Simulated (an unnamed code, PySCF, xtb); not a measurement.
Reaction R1 + R2 → P1, each structure at its B3LYP-D3(BJ)/def2-TZVP stationary point, reached from a drawn start (curvature not checked).
P1, ClH9O4 (SMILES O.O.O.[Cl-].[OH3+]) (charge 0, multiplicity 1, Z-matrix in Å and degrees):
```
O
H 1 1.0278
H 1 1.0311 2 104.61
H 1 1.0363 2 103.52 3 -108.77
O 4 1.5165 1 164.55 2 62.50
H 5 0.9631 4 120.31 1 -124.06
H 5 0.9956 6 106.89 4 -112.89
O 3 1.5269 1 164.09 2 -66.48
H 8 0.9623 3 124.39 1 133.51
H 8 0.9963 9 107.55 3 116.16
O 2 1.5378 1 163.32 3 72.29
H 11 0.9623 2 124.47 1 -140.14
H 11 0.9980 12 107.51 2 -115.40
Cl 13 2.0555 11 159.59 12 135.34
```
R1, ClH7O3 (SMILES Cl.O.O.O) (charge 0, multiplicity 1):
| atom | x (Å) | y (Å) | z (Å) |
|---|---|---|---|
| Cl | 2.5158 | 0.1128 | 0.0909 |
| H | 1.4811 | 1.0123 | 0.0733 |
| O | 0.2481 | 1.9146 | 0.0648 |
| H | -0.5397 | 1.3090 | 0.0945 |
| H | 0.1739 | 2.4339 | -0.7432 |
| O | -1.6800 | 0.0709 | 0.1038 |
| H | -1.1464 | -0.7561 | 0.0589 |
| H | -2.2478 | -0.0115 | 0.8763 |
| O | 0.0867 | -1.9980 | 0.0250 |
| H | 0.9352 | -1.5236 | 0.1039 |
| H | 0.1731 | -2.5645 | -0.7485 |
R2, H2O (SMILES O) (charge 0, multiplicity 1):
```tsv
atom	x (Å)	y (Å)	z (Å)
O	0.0000	0.0000	0.3896
H	0.0000	0.7650	-0.1949
H	0.0000	-0.7650	-0.1949
```

P less R. No zero-point or thermal terms. One arrangement of each flexible species, with no search for the lowest. No counterpoise correction.

Cores are frozen in the correlated methods. CBS: X⁻³ extrapolation of the correlation energy, Hartree–Fock from the larger set.

Programs: unnamed code; PySCF for the D3/D4 terms; xtb for the GFN methods. No computed number here is a measurement.

The comparison value is -11.20 kcal/mol (MP2/CBS(aug-cc-pV(T+d)Z, aug-cc-pV(Q+d)Z) + ΔCCSD(T)/aug-cc-pV(D+d)Z). It is a level with limits of its own, not the exact answer.

Q: Order these levels by how close they come to the comparison value for the reaction energy, closest first: r2SCAN-D3(BJ)/def2-TZVPPD, HF/aug-cc-pV(Q+d)Z, SVWN5/def2-TZVPPD, GFN2-xTB, B3LYP/def2-TZVPPD. Give each level's value less the comparison value.

A: B3LYP/def2-TZVPPD (1.37 kcal/mol), GFN2-xTB (3.01 kcal/mol), r2SCAN-D3(BJ)/def2-TZVPPD (-4.09 kcal/mol), HF/aug-cc-pV(Q+d)Z (8.76 kcal/mol), SVWN5/def2-TZVPPD (-16.48 kcal/mol)
